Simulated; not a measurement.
The copernicium ion Cn8+ is in [Rn] 5f14 6d4. Method: scalar-relativistic Kohn-Sham, PBE, spin-polarised, spherical densities, finite nucleus; Fermi nuclear charge, rms radius of each element as measured or else 0.836 A^(1/3) + 0.57 fm; computed with a radial shooting solver on a logarithmic mesh with Libxc functionals. Open shells are filled with parallel spins first. One electron is removed from 6s, 6d, 6p, 5f in turn, with full relaxation. Which removal costs least, and what does each cost?

Answer. 6d 119.44 eV; 6p 178.17 eV; 5f 198.72 eV; 6s 257.68 eV. The 6d electron leaves first.

Time and hardware: 5 timed runs behind this needed 0.34 to 0.35 s of wall time each (median 0.34 s), on one thread (processor not recorded).
